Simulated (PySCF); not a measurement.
C5H3ClF4.
SMILES with atom numbers: `[F:1][C:2]([F:3])=[C:4]([F:5])/[CH:6]=[C:7](/[F:8])[CH2:9][Cl:10]` (hydrogens: H11 on C6; H12, H13 on C9)

Level: CAM-B3LYP/def2-SVPD in PySCF, non-relativistic, on one gas-phase PBE0-D3(BJ)/def2-SVP geometry that isn't relaxed in the solvent. The solvent is an IEF-PCM continuum (Bondi radii, 1.10 Å for H, scaled by 1.2), and excitations are vertical TDDFT with non-equilibrium linear response and a frozen core. The model holds no explicit solvent molecules, cavitation or dispersion.

Gas-phase singlets (H = HOMO, L = LUMO):

```
state  E (eV)  λ (nm)      f  leading configuration
   S1   5.430     228  0.750                H→L 97%
   S2   6.053     205  0.013              H→L+1 87%
   S3   6.431     193  0.000              H-1→L 82%
   S4   6.506     191  0.004              H-2→L 82%
   S5   6.939     179  0.001              H→L+2 29%
```

Question: Give the list for chloroform (ε = 4.711), n² = 2.09.

Answer: 
```tsv
state	E (eV)	λ (nm)	f	leading configuration	change by rank (eV)
S1	5.242	237	0.868	H→L 98%	-0.188
S2	6.043	205	0.010	H→L+1 87%	-0.010
S3	6.573	189	0.000	H-1→L 81%	+0.142
S4	6.659	186	0.005	H-2→L 81%	+0.153
S5	6.936	179	0.001	H→L+4 30%	-0.003
```

Question: What are the lowest 5 singlets in methanol (ε = 32.61)?

Answer: 
```tsv
state	E (eV)	λ (nm)	f	leading configuration	change by rank (eV)
S1	5.274	235	0.844	H→L 98%	-0.156
S2	6.048	205	0.010	H→L+1 87%	-0.005
S3	6.631	187	0.000	H-1→L 81%	+0.200
S4	6.723	184	0.006	H-2→L 80%	+0.217
S5	6.939	179	0.001	H→L+4 34%	0.000
```

Question: The ground-state energy changes by -0.187 eV from gas to methanol. By how much does the total energy of gas-phase S1 change?

Answer: E(S1) = E(S0) + excitation energy, so it changes by -0.187 − 0.156 = -0.343 eV: it is lowered more than the ground state, which is what a red shift means. This is the vertical state, with the slow part of the continuum still set for S0.

Question: How do the frontier levels move from gas to methanol?

Answer: 
```json
{"orbital": "LUMO+2", "gas (eV)": "1.35", "solvent (eV)": "1.54", "change (eV)": "+0.19", "Löwdin shares, gas": "Cl10 30 %, C2 14 %, C9 13 %, H13 10 %", "Löwdin shares, solvent": "Cl10 53 %, C9 12 %, C2 8 %, C4 5 %"}
{"orbital": "LUMO+1", "gas (eV)": "0.81", "solvent (eV)": "1.05", "change (eV)": "+0.24", "Löwdin shares, gas": "C2 26 %, C4 15 %, C6 11 %, F3 8 %", "Löwdin shares, solvent": "C2 27 %, C4 15 %, F3 9 %, C6 9 %"}
{"orbital": "LUMO", "gas (eV)": "-0.61", "solvent (eV)": "-0.36", "change (eV)": "+0.25", "Löwdin shares, gas": "C7 22 %, C6 17 %, C2 16 %, Cl10 12 %", "Löwdin shares, solvent": "C7 21 %, C6 17 %, C2 16 %, Cl10 13 %"}
{"orbital": "HOMO", "gas (eV)": "-8.33", "solvent (eV)": "-8.08", "change (eV)": "+0.25", "Löwdin shares, gas": "C2 19 %, C7 18 %, C4 17 %, C6 14 %", "Löwdin shares, solvent": "C2 19 %, C7 18 %, C4 17 %, C6 14 %"}
{"orbital": "HOMO-1", "gas (eV)": "-10.24", "solvent (eV)": "-10.25", "change (eV)": "-0.01", "Löwdin shares, gas": "Cl10 80 %, C9 12 %", "Löwdin shares, solvent": "Cl10 78 %, C9 13 %, H13 4 %"}
{"orbital": "HOMO-2", "gas (eV)": "-10.37", "solvent (eV)": "-10.39", "change (eV)": "-0.02", "Löwdin shares, gas": "Cl10 79 %, C9 10 %, C7 4 %", "Löwdin shares, solvent": "Cl10 76 %, C9 10 %, C7 5 %"}
{"orbital": "HOMO-3", "gas (eV)": "-11.03", "solvent (eV)": "-10.76", "change (eV)": "+0.27", "Löwdin shares, gas": "C6 26 %, C4 20 %, F5 14 %, C7 12 %", "Löwdin shares, solvent": "C6 26 %, C4 19 %, F5 13 %, C7 12 %"}
```

The HOMO–LUMO gap goes from 7.72 to 7.71 eV. Rows go by rank; for LUMO+2 the atom shares or the degeneracy differ between the runs, so the row needn't follow one orbital.

Cost: about 70 s of CPU time on one thread; the machine was shared, so the figure is rough. This is the whole response run at CAM-B3LYP/def2-SVPD in methanol, SCF included.

Conformer computed: `[F:1][C:2]([F:3])=[C:4]([F:5])/[CH:6]=[C:7](/[F:8])[CH2:9][Cl:10]`: C2–C4–C6–C7 -179°, C6–C7–C9–Cl10 -110°.
